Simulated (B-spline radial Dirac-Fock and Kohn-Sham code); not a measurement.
Radiative decay of the 3d3/2 hole in Th

System: the free thorium atom in the configuration [Rn] 6d2 7s2.

Input file task.json (cfg lists n, l and occupation; rrms is the nuclear radius in fm):

```json
{"items": [{
  "Z": 90,
  "q": 0,
  "cfg": [[1, 0, 2], [2, 0, 2], [2, 1, 6], [3, 0, 2], [3, 1, 6], [3, 2, 10], [4, 0, 2], [4, 1, 6], [4, 2, 10], [4, 3, 14], [5, 0, 2], [5, 1, 6], [5, 2, 10], [6, 0, 2], [6, 1, 6], [6, 2, 2], [7, 0, 2]],
  "A": 232,
  "rrms": 5.7848,
  "do": ["binding", "quiet", "decay"],
  "holes": ["K", "L1", "L2", "L3", "M1", "M2", "M3", "M4", "M5", "N1", "N2", "N3", "N4", "N5", "N6", "N7"]
}]}
```

Launch: `python xray_run.py task.json out`

These are calculated numbers from a B-spline atomic structure program; the model is independent-particle rates on relativistic LDA orbitals of the hole state (multipoles up to L = 3, Coulomb Auger matrix elements, transition energies from Dirac-Fock).

```
       line  multipole  energy (eV)  width (meV)  share (%)
Mζ2 (M4-N2)         E1       2315.5         6.10       3.97
      M4-N3         E1       2519.3        0.558      0.364
 Mβ (M4-N6)         E1       3148.2          145       94.5
      M4-O2         E1       3257.3         1.37      0.896
      M4-O3         E1       3303.5        0.127     0.0826
      M4-P2         E1       3468.1        0.255      0.166
```

The listed lines hold 100.0 % of the radiative rate. The radiative width is 0.153 eV in the length form and 0.155 eV in the velocity form; the two differ because the transition energies are not eigenvalue differences of the potential that gave the orbitals.
